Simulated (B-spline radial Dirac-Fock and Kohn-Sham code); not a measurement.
The computed values come from a radial B-spline solver: Dirac-Fock energy differences between relaxed states, corrected for Breit and QED terms. Electron correlation is not included.

Question: An atom or ion in its tabulated ground configuration has these computed binding energies (the last is its least bound level). Which is it?

```tsv
level	binding energy (eV)
1s	188265.7
2s	46129.4
2p1/2	45195.9
2p3/2	35794.5
3s	18462.1
3p	16435.1
```

Answer: Mt⁹⁶⁺: Z = 109 with 13 electrons, [Ne] 3s2 3p1. The hydrogen-like estimate √(E/Ry) = 117.6 for the K level lies 8.6 above Z (screening lowers it, relativity raises it); the outermost level, at 16435.1 eV, fixes the charge.
